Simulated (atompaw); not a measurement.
**What one change does to a pseudopotential (lawrencium, PAW (atompaw))**

* Element: lawrencium
* Generator: atompaw 4.2.0.5
* Type: PAW
* Functional: PBE
* Relativity: scalar-relativistic
* Frozen core: [Xe] 4f14 5d10
* Valence charge: 25
* Reference configuration: 5f14 6s2 6p6 6d0 7s0 7p0 (charge +3)
* Partial waves: 6s (bound): rc 1.80 bohr; 7s (bound, empty): rc 1.80 bohr; 6p (bound): rc 2.05 bohr; 7p (bound, empty): rc 2.85 bohr; 6d (bound, empty): rc 2.80 bohr; 6d channel at -1.3 Ry: rc 2.80 bohr; 5f (bound): rc 1.50 bohr; 5f channel at 2.2 Ry: rc 1.50 bohr
* Local potential: bessel scheme, radius 2.60 bohr
* Core correction: smooth core density matched at 1.95 bohr
* Augmentation charge: besselshape compensation charge, radius 2.45 bohr; PAW radius 2.85 bohr; waves and projectors: custom rrkj gramschmidtortho

Change: local potential troulliermartins scheme with l = 4 at 0 Ry, radius 2.60 bohr.

Cutoffs: the cutoffs (Ry, on a coarse ladder) from which the occupation-weighted sum of valence levels, in a spherical-Bessel basis at the reference potential, stays within 10 and 1 mRy of its value at 400 Ry; they do not see the model core or the augmentation charge, which bear on the density cutoff.

**Question.** What does the change do?

**Answer.** The potential gets neither clearly harder nor softer (90 Ry and 140 Ry → 90 Ry and 140 Ry); the range in which the s phases agree narrows (upper end 3.0 → 1.6); the range in which the p phases agree narrows (upper end 3.3 → 1.2); neither file shows a bound ghost.

```tsv
quantity	base	changed
cutoff, loose	90 Ry	90 Ry
cutoff, tight	140 Ry	140 Ry
bound ghosts	none	none
s: phases at 2.85 bohr within 0.05 rad from the reference energy up to (Ry; the scan ends near 5)	3.0	1.6
p: phases at 2.85 bohr within 0.05 rad from the reference energy up to (Ry; the scan ends near 5)	3.3	1.2
d: phases at 2.85 bohr within 0.05 rad from the reference energy up to (Ry; the scan ends near 5)	1.2	1.2
f: phases at 2.85 bohr within 0.05 rad from the reference energy up to (Ry; the scan ends near 5)	-0.4	4.8
lowest overlap eigenvalue by channel	s 0.25, p 0.51, d 0.73, f 0.96	s 0.24, p 0.47, d 0.59, f 0.92
```

 The cutoffs see the waves, projectors and local potential, not the compensation charge or the core.

Timing: of two timed runs behind this, the shorter took 19 s of wall time and the longer 20 s, on one thread (processor not recorded).
